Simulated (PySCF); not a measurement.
Caution: the highest occupied level lies above zero, as is common for anions with approximate functionals because of self-interaction error; its value can depend on the diffuse functions in the basis.

H4Al2N, SMILES `[NH2][Al-][AlH2]` (charge -1, multiplicity 3)

Computed with PBE0-D3(BJ)/def2-TZVPD (PySCF 2.14.0).

The highest occupied spin orbital is 0.37 eV and the total energy is -541.7760 Ha. The cost comes out as roughly 100 core-seconds.

```xyz
7

N     -1.9302    -0.3893     0.0677
Al    -0.2962    -0.9230    -0.5504
Al     1.8530     0.3092    -0.1066
H     -2.0922     0.4348     0.6284
H     -2.7993    -0.8711    -0.0983
H      2.0080     1.6802     0.7583
H      3.2568    -0.2407    -0.6990
```
Charge -1, spin multiplicity 3.
